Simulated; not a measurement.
The magnesium ion Mg10+, configuration 1s1.5 2s0.5 (fractional occupations, a model configuration). All-electron calculation, scalar-relativistic Kohn-Sham, r2SCAN, spin-polarised, spherical densities, finite nucleus; open shells are filled with parallel spins first; meta-GGA in the generalised Kohn-Sham scheme; Fermi nuclear charge, rms radius 3.057 fm. Program: a radial shooting solver on a logarithmic mesh with Libxc functionals.

Unscreened Slater integrals over Kohn-Sham orbitals (hartree). They are taken over the spin-up orbitals.

\begin{tabular}{lr}
integral & value \\ \hline
F0(2s,2s) & 1.6848 \\
F0(2s,1s) & 2.3487 \\
G0(2s,1s) & 0.23004 \\
F0(1s,1s) & 7.4007 \\
\end{tabular}

The run behind this took 0.05 s of wall time on one thread (processor not recorded).
